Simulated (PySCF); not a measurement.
Input for PySCF: U-B3LYP/LANL2DZ on Al2Br2H4 (SMILES [AlH2][Br].[AlH2][Br]), a point of a bond scan (R = 2.349 Å).

```python
from pyscf import gto, scf, dft, mp
from pyscf.data.elements import chemcore

mol = gto.M(
    atom='''
    Al    1.71222689    0.01315889   -0.00901297
    Al   -1.71220507   -0.01328194   -0.01235774
    Br   -0.01387739    1.79798504   -0.00539268
    H     2.77176584    0.03342409    2.08785806
    H     2.39371034    0.01028497   -1.41938263
    Br    0.01386723   -1.79792776    0.01534077
    H    -2.42141804   -0.01070176    1.38417364
    H    -2.39080664   -0.02665738   -1.42405585
    ''',
    basis='lanl2dz',
    ecp={'Al': 'lanl2dz', 'Br': 'lanl2dz'},
    charge=0, spin=0, verbose=3, max_memory=1800)
mf = dft.UKS(mol, xc='b3lyp')
mf.conv_tol = 1e-8
mf.max_cycle = 100
mf.init_guess_breaksym = True
mf.kernel()
if not mf.converged:
    mf = mf.newton().run(mf.mo_coeff, mf.mo_occ)
for _ in range(4):
    mo, _, stable, _ = mf.stability(return_status=True)
    if stable:
        break
    mf.kernel(mf.make_rdm1(mo, mf.mo_occ))
```

Output:

```
converged SCF energy = -32.74897404592  <S^2> = 2.6213213e-08  2S+1 = 1.0000001
<class 'pyscf.dft.uks.UKS'> wavefunction is stable in the internal stability analysis
```

Self-consistency was reached.

Cost: around 14 core-seconds (rough).
